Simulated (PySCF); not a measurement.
## Whose spectrum? (non-ionic photoacid generator)

All values: TDA PBE0/6-31G*, gas phase, PySCF SCF with an in-house response code, fitting set def2-universal-JFIT up to Ne and JKFIT beyond, grid level 1 (kernel 0), vertical, one conformer each, geometries GFN2-xTB; core orbitals frozen in the response, virtual orbitals above 1.5 Eh left out. The lowest 6 singlets were sought, and the brightest is taken among them. The runs took 0.9 to 7 CPU minutes each on shared server CPUs.

One system has its HOMO at -7.24 eV, its LUMO at -1.40 eV and these singlet states:

```json
{"state": "S1", "eV": "4.00", "f": "0.003"}
{"state": "S2", "eV": "4.95", "f": "0.029"}
{"state": "S3", "eV": "4.98", "f": "0.148"}
{"state": "S4", "eV": "5.55", "f": "0.019"}
{"state": "S5", "eV": "5.94", "f": "0.010"}
{"state": "S6", "eV": "6.01", "f": "0.026"}
```

**Question.** Which is it?
A. CC(C)(C(=O)c1ccccc1)S(=O)(=O)C(F)(F)C(F)(F)C(F)(F)C(F)(F)F (C14H11F9O3S)
B. CCCCS(=O)(=O)C(C)(C)C(=O)c1ccccc1 (C14H20O3S)
C. CC(C)(C(=O)c1ccccc1)S(=O)(=O)C(F)(F)F (C11H11F3O3S)

**Answer.** B.

**Question.** How do the candidates compare?

**Answer.** 
```json
{"system": "CC(C)(C(=O)c1ccccc1)S(=O)(=O)C(F)(F)C(F)(F)C(F)(F)C(F)(F)F", "HOMO / eV": "-7.51", "LUMO / eV": "-1.77", "S1 / eV": "3.96", "f(S1)": "0.003", "brightest state sought / eV": "4.96"}
{"system": "CC(C)(C(=O)c1ccccc1)S(=O)(=O)C(F)(F)F", "HOMO / eV": "-7.51", "LUMO / eV": "-1.69", "S1 / eV": "4.00", "f(S1)": "0.003", "brightest state sought / eV": "4.94"}
{"system": "CCCCS(=O)(=O)C(C)(C)C(=O)c1ccccc1", "HOMO / eV": "-7.24", "LUMO / eV": "-1.40", "S1 / eV": "4.00", "f(S1)": "0.003", "brightest state sought / eV": "4.98"}
```

Hardware used for the timed run behind this: one thread of Arm Neoverse N1. The host was shared with other jobs.
